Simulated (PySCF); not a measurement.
PySCF job for CH3FO2Si, SMILES O=C(O)[SiH2]F, PBE/def2-TZVP. The structure is a stationary point at PBE0-D3(BJ)/def2-SVP. This is a generated structure with no PubChem entry under its InChIKey; it may be hypothetical. The values are those of a single conformer.

```python
import numpy as np
from pyscf import gto, scf, dft, lo
from pyscf.data import radii
from pyscf.prop.polarizability import rks as pol

mol = gto.M(
    atom='''
    O    -0.89717773    1.78981820    0.00000000
    C    -0.03964635    0.94266289   -0.00000000
    O     1.26545042    1.21302560   -0.00000000
    Si   -0.56072330   -0.89839289   -0.00000000
    F     0.72124573   -1.89186156    0.00000000
    H     1.35744176    2.18289340    0.00000000
    H    -1.35341523   -1.12868334    1.23393419
    H    -1.35341524   -1.12868333   -1.23393419
    ''',
    basis='def2-TZVP',
    charge=0,
    spin=0,
    symmetry=True,
    max_memory=1600,
    verbose=4,
)
mf = dft.RKS(mol, xc='pbe').density_fit(auxbasis='def2-universal-jkfit')
mf.grids.level = 3
mf.conv_tol = 1e-10
mf.max_cycle = 100
mf.kernel()
mf.analyze()

# [left out here: the lines that compute and print the populations, bond orders and multipoles]
```

Output:

```
[...]
MO #99 (A" #32), energy= 2.08891170434475 occ= 0
MO #100 (A' #68), energy= 2.11654634285591 occ= 0
MO #101 (A' #69), energy= 2.14409517325872 occ= 0
MO #102 (A' #70), energy= 2.15446029830642 occ= 0
MO #103 (A" #33), energy= 2.20759857562622 occ= 0
MO #104 (A' #71), energy= 2.23404832891408 occ= 0
MO #105 (A' #72), energy= 2.28098360384468 occ= 0
MO #106 (A" #34), energy= 2.39996941359692 occ= 0
MO #107 (A' #73), energy= 2.42898534443529 occ= 0
MO #108 (A' #74), energy= 2.47883580141702 occ= 0
MO #109 (A" #35), energy= 2.54432937393765 occ= 0
MO #110 (A' #75), energy= 2.57140924508828 occ= 0
MO #111 (A' #76), energy= 2.60190467374133 occ= 0
MO #112 (A" #36), energy= 2.62550304351691 occ= 0
MO #113 (A" #37), energy= 2.72423821856505 occ= 0
MO #114 (A" #38), energy= 2.83079975804211 occ= 0
MO #115 (A' #77), energy= 2.83145029883519 occ= 0
MO #116 (A' #78), energy= 2.88708269849598 occ= 0
MO #117 (A" #39), energy= 2.89835190680616 occ= 0
MO #118 (A' #79), energy= 2.92507678180547 occ= 0
MO #119 (A' #80), energy= 2.97301048474888 occ= 0
MO #120 (A" #40), energy= 3.06368924586428 occ= 0
MO #121 (A' #81), energy= 3.1018857651557 occ= 0
MO #122 (A' #82), energy= 3.14560314327882 occ= 0
MO #123 (A" #41), energy= 3.1930973053445 occ= 0
MO #124 (A' #83), energy= 3.21120421870575 occ= 0
MO #125 (A' #84), energy= 3.27999116959397 occ= 0
MO #126 (A" #42), energy= 3.29761353022496 occ= 0
MO #127 (A' #85), energy= 3.29790872739445 occ= 0
MO #128 (A" #43), energy= 3.46273686932813 occ= 0
MO #129 (A' #86), energy= 3.54207249382679 occ= 0
MO #130 (A' #87), energy= 3.62210826025709 occ= 0
MO #131 (A' #88), energy= 3.75063033642581 occ= 0
MO #132 (A' #89), energy= 3.86712513105252 occ= 0
MO #133 (A' #90), energy= 3.94037114420298 occ= 0
MO #134 (A' #91), energy= 4.17108711006168 occ= 0
MO #135 (A' #92), energy= 4.31699771227112 occ= 0
MO #136 (A" #44), energy= 4.99264685291886 occ= 0
MO #137 (A' #93), energy= 5.02501661895979 occ= 0
MO #138 (A" #45), energy= 5.04965481903138 occ= 0
MO #139 (A' #94), energy= 5.15784815682127 occ= 0
MO #140 (A" #46), energy= 5.21829737366959 occ= 0
MO #141 (A" #47), energy= 5.33659138205546 occ= 0
MO #142 (A' #95), energy= 5.38891768943949 occ= 0
MO #143 (A' #96), energy= 5.57922466672122 occ= 0
MO #144 (A' #97), energy= 5.68560903098265 occ= 0
MO #145 (A" #48), energy= 5.73421364215314 occ= 0
MO #146 (A" #49), energy= 5.96496071412805 occ= 0
MO #147 (A" #50), energy= 5.98117027414627 occ= 0
MO #148 (A' #98), energy= 5.98982894145478 occ= 0
MO #149 (A' #99), energy= 6.09207511592641 occ= 0
MO #150 (A" #51), energy= 6.14486900041718 occ= 0
MO #151 (A' #100), energy= 6.19620509860182 occ= 0
MO #152 (A' #101), energy= 6.2241704977807 occ= 0
MO #153 (A" #52), energy= 6.26598880768256 occ= 0
MO #154 (A' #102), energy= 6.28391118708896 occ= 0
MO #155 (A' #103), energy= 6.39569058800753 occ= 0
MO #156 (A" #53), energy= 6.54623291621066 occ= 0
MO #157 (A' #104), energy= 6.56387588329201 occ= 0
MO #158 (A" #54), energy= 6.65584613208207 occ= 0
MO #159 (A' #105), energy= 6.70697055347723 occ= 0
MO #160 (A" #55), energy= 6.72325348509565 occ= 0
MO #161 (A' #106), energy= 6.7241528889601 occ= 0
MO #162 (A" #56), energy= 6.74107954344124 occ= 0
MO #163 (A' #107), energy= 6.74779718457069 occ= 0
MO #164 (A" #57), energy= 6.77003527295276 occ= 0
MO #165 (A' #108), energy= 6.7914150390186 occ= 0
MO #166 (A' #109), energy= 6.90733772175095 occ= 0
MO #167 (A' #110), energy= 6.91820887421043 occ= 0
MO #168 (A' #111), energy= 7.03004854625144 occ= 0
MO #169 (A' #112), energy= 7.11641557047377 occ= 0
MO #170 (A" #58), energy= 8.14333173751334 occ= 0
MO #171 (A' #113), energy= 8.15886959966735 occ= 0
MO #172 (A" #59), energy= 8.38978372600543 occ= 0
MO #173 (A' #114), energy= 8.42332489755412 occ= 0
MO #174 (A' #115), energy= 8.56836360285774 occ= 0
MO #175 (A' #116), energy= 11.1631492564718 occ= 0
MO #176 (A' #117), energy= 22.7400649482981 occ= 0
MO #177 (A' #118), energy= 43.2877120295317 occ= 0
MO #178 (A' #119), energy= 43.3791310139503 occ= 0
MO #179 (A' #120), energy= 56.4097867040534 occ= 0
 ** Mulliken pop on meta-lowdin orthogonal AOs  **
 ** Mulliken pop  **
pop of  0 O 1s            1.99993
pop of  0 O 2s            1.68555
pop of  0 O 3s            0.00917
pop of  0 O 4s            0.00052
pop of  0 O 5s            0.00007
pop of  0 O 2px           1.64518
pop of  0 O 2py           1.62521
pop of  0 O 2pz           1.41441
pop of  0 O 3px           0.00448
pop of  0 O 3py           0.00373
pop of  0 O 3pz           0.00164
pop of  0 O 4px           0.00018
pop of  0 O 4py           0.00032
pop of  0 O 4pz           0.00010
pop of  0 O 3dxy          0.00665
pop of  0 O 3dyz          0.00163
pop of  0 O 3dz^2         0.00234
pop of  0 O 3dxz          0.00155
pop of  0 O 3dx2-y2       0.00283
pop of  0 O 4dxy          0.00044
pop of  0 O 4dyz          0.00008
pop of  0 O 4dz^2         0.00020
pop of  0 O 4dxz          0.00003
pop of  0 O 4dx2-y2       0.00017
pop of  0 O 4f-3          0.00035
pop of  0 O 4f-2          0.00012
pop of  0 O 4f-1          0.00013
pop of  0 O 4f+0          0.00005
pop of  0 O 4f+1          0.00013
pop of  0 O 4f+2          0.00001
pop of  0 O 4f+3          0.00033
pop of  1 C 1s            1.99986
pop of  1 C 2s            0.97872
pop of  1 C 3s            0.00889
pop of  1 C 4s            0.00217
pop of  1 C 5s            0.00038
pop of  1 C 2px           0.80841
pop of  1 C 2py           1.06324
pop of  1 C 2pz           0.81079
pop of  1 C 3px           0.01476
pop of  1 C 3py           0.00943
pop of  1 C 3pz           0.00227
pop of  1 C 4px           0.00138
pop of  1 C 4py           0.00267
pop of  1 C 4pz           0.00031
pop of  1 C 3dxy          0.00280
pop of  1 C 3dyz          0.00080
pop of  1 C 3dz^2         0.00177
pop of  1 C 3dxz          0.00554
pop of  1 C 3dx2-y2       0.00798
pop of  1 C 4dxy          0.00073
pop of  1 C 4dyz          0.00035
pop of  1 C 4dz^2         0.00020
pop of  1 C 4dxz          0.00010
pop of  1 C 4dx2-y2       0.00079
pop of  1 C 4f-3          0.00073
pop of  1 C 4f-2          0.00007
pop of  1 C 4f-1          0.00079
pop of  1 C 4f+0          0.00064
pop of  1 C 4f+1          0.00091
pop of  1 C 4f+2          0.00002
pop of  1 C 4f+3          0.00080
pop of  2 O 1s            1.99993
pop of  2 O 2s            1.62953
pop of  2 O 3s            0.00515
pop of  2 O 4s            0.00143
pop of  2 O 5s            0.00012
pop of  2 O 2px           1.50719
pop of  2 O 2py           1.48612
pop of  2 O 2pz           1.75722
pop of  2 O 3px           0.00529
pop of  2 O 3py           0.00556
pop of  2 O 3pz           0.00250
pop of  2 O 4px           0.00048
pop of  2 O 4py           0.00050
pop of  2 O 4pz           0.00019
pop of  2 O 3dxy          0.00164
pop of  2 O 3dyz          0.00059
pop of  2 O 3dz^2         0.00339
pop of  2 O 3dxz          0.00176
pop of  2 O 3dx2-y2       0.00487
pop of  2 O 4dxy          0.00018
pop of  2 O 4dyz          0.00004
pop of  2 O 4dz^2         0.00036
pop of  2 O 4dxz          0.00009
pop of  2 O 4dx2-y2       0.00020
pop of  2 O 4f-3          0.00038
pop of  2 O 4f-2          0.00004
pop of  2 O 4f-1          0.00027
pop of  2 O 4f+0          0.00015
pop of  2 O 4f+1          0.00018
pop of  2 O 4f+2          0.00000
pop of  2 O 4f+3          0.00022
pop of  3 Si 1s           1.99998
pop of  3 Si 2s           1.99956
pop of  3 Si 3s           1.03843
pop of  3 Si 4s           0.00746
pop of  3 Si 5s           0.00043
pop of  3 Si 2px          1.99979
pop of  3 Si 2py          1.99978
pop of  3 Si 2pz          1.99980
pop of  3 Si 3px          0.57372
pop of  3 Si 3py          0.56650
pop of  3 Si 3pz          0.86286
pop of  3 Si 4px          0.01446
pop of  3 Si 4py          0.01244
pop of  3 Si 4pz          0.01361
pop of  3 Si 5px          0.00129
pop of  3 Si 5py          0.00183
pop of  3 Si 5pz          0.00031
pop of  3 Si 6px          0.00014
pop of  3 Si 6py          0.00014
pop of  3 Si 6pz          0.00007
pop of  3 Si 3dxy         0.00758
pop of  3 Si 3dyz         0.00501
pop of  3 Si 3dz^2        0.00506
pop of  3 Si 3dxz         0.01417
pop of  3 Si 3dx2-y2      0.01337
pop of  3 Si 4dxy         0.00373
pop of  3 Si 4dyz         0.00079
pop of  3 Si 4dz^2        0.00227
pop of  3 Si 4dxz         0.00290
pop of  3 Si 4dx2-y2      0.00257
pop of  3 Si 4f-3         0.00096
pop of  3 Si 4f-2         0.00028
pop of  3 Si 4f-1         0.00037
pop of  3 Si 4f+0         0.00020
pop of  3 Si 4f+1         0.00104
pop of  3 Si 4f+2         0.00029
pop of  3 Si 4f+3         0.00112
pop of  4 F 1s            1.99995
pop of  4 F 2s            1.84748
pop of  4 F 3s            0.00184
pop of  4 F 4s            0.00047
pop of  4 F 5s            0.00005
pop of  4 F 2px           1.82324
pop of  4 F 2py           1.86304
pop of  4 F 2pz           1.92477
pop of  4 F 3px           0.00110
pop of  4 F 3py           0.00166
pop of  4 F 3pz           0.00263
pop of  4 F 4px           0.00070
pop of  4 F 4py           0.00047
pop of  4 F 4pz           0.00011
pop of  4 F 3dxy          0.00329
pop of  4 F 3dyz          0.00071
pop of  4 F 3dz^2         0.00114
pop of  4 F 3dxz          0.00112
pop of  4 F 3dx2-y2       0.00194
pop of  4 F 4dxy          0.00063
pop of  4 F 4dyz          0.00012
pop of  4 F 4dz^2         0.00022
pop of  4 F 4dxz          0.00017
pop of  4 F 4dx2-y2       0.00031
pop of  4 F 4f-3          0.00010
pop of  4 F 4f-2          0.00004
pop of  4 F 4f-1          0.00003
pop of  4 F 4f+0          0.00002
pop of  4 F 4f+1          0.00004
pop of  4 F 4f+2          0.00000
pop of  4 F 4f+3          0.00007
pop of  5 H 1s            0.63467
pop of  5 H 2s            0.01048
pop of  5 H 3s            0.00688
pop of  5 H 2px           0.00075
pop of  5 H 2py           0.00080
pop of  5 H 2pz           0.00128
pop of  6 H 1s            1.07129
pop of  6 H 2s            0.00442
pop of  6 H 3s            0.00082
pop of  6 H 2px           0.00110
pop of  6 H 2py           0.00030
pop of  6 H 2pz           0.00309
pop of  7 H 1s            1.07129
pop of  7 H 2s            0.00442
pop of  7 H 3s            0.00082
pop of  7 H 2px           0.00110
pop of  7 H 2py           0.00030
pop of  7 H 2pz           0.00309
 [note: PySCF takes these on meta-Lowdin orbitals]
 ** Mulliken atomic charges  **
charge of    0O =     -0.40753
charge of    1C =      0.27172
charge of    2O =     -0.41557
charge of    3Si =      0.84573
charge of    4F =     -0.47744
charge of    5H =      0.34515
charge of    6H =     -0.08103
charge of    7H =     -0.08103
Dipole moment(X, Y, Z, Debye):  0.38795,  0.43111, -0.00000
Mulliken charges [-0.2511  0.1147 -0.295   0.4535 -0.2835  0.2952 -0.0169 -0.0169] spin [0. 0. 0. 0. 0. 0. 0. 0.]
lowdin charges [ 0.1344 -0.6512  0.1346  0.2365  0.0082  0.1859 -0.0241 -0.0241] spin [0. 0. 0. 0. 0. 0. 0. 0.]
meta_lowdin charges [-0.4075  0.2717 -0.4156  0.8457 -0.4774  0.3451 -0.081  -0.081 ] spin [0. 0. 0. 0. 0. 0. 0. 0.]
IAO charges [-0.4182  0.2409 -0.4397  1.0018 -0.5149  0.3632 -0.1165 -0.1165] spin [0. 0. 0. 0. 0. 0. 0. 0.]
bond order O1-C2: Mayer 1.974, Wiberg (Lowdin) 2.704
bond order O1-O3: Mayer 0.068, Wiberg (Lowdin) 0.224
bond order C2-O3: Mayer 1.238, Wiberg (Lowdin) 1.883
bond order O1-Si4: Mayer 0.099, Wiberg (Lowdin) 0.223
bond order C2-Si4: Mayer 0.898, Wiberg (Lowdin) 1.031
bond order O3-Si4: Mayer 0.011, Wiberg (Lowdin) 0.123
bond order Si4-F5: Mayer 1.139, Wiberg (Lowdin) 1.748
bond order C2-H6: Mayer 0.032, Wiberg (Lowdin) 0.132
bond order O3-H6: Mayer 0.848, Wiberg (Lowdin) 0.952
bond order Si4-H7: Mayer 0.930, Wiberg (Lowdin) 0.927
bond order Si4-H8: Mayer 0.930, Wiberg (Lowdin) 0.927
dipole / D [ 0.3879  0.4311 -0.    ] traceless quadrupole (Buckingham) / D A [[-1.9488 11.2016  0.    ]
 [11.2016  0.1324  0.    ]
 [ 0.      0.      1.8164]]
ESP charges [-0.4732  0.4953 -0.5144  0.3985 -0.226   0.4204 -0.0503 -0.0503]
Isotropic polarizability 45.3348003423
Polarizability anisotropy 14.7237247409
 [note: PySCF takes this from the diagonal elements only; the tensor here also has xy = 3.75 bohr^3, so the full, rotation-invariant anisotropy is larger]
```

The calculation finished and met its thresholds.
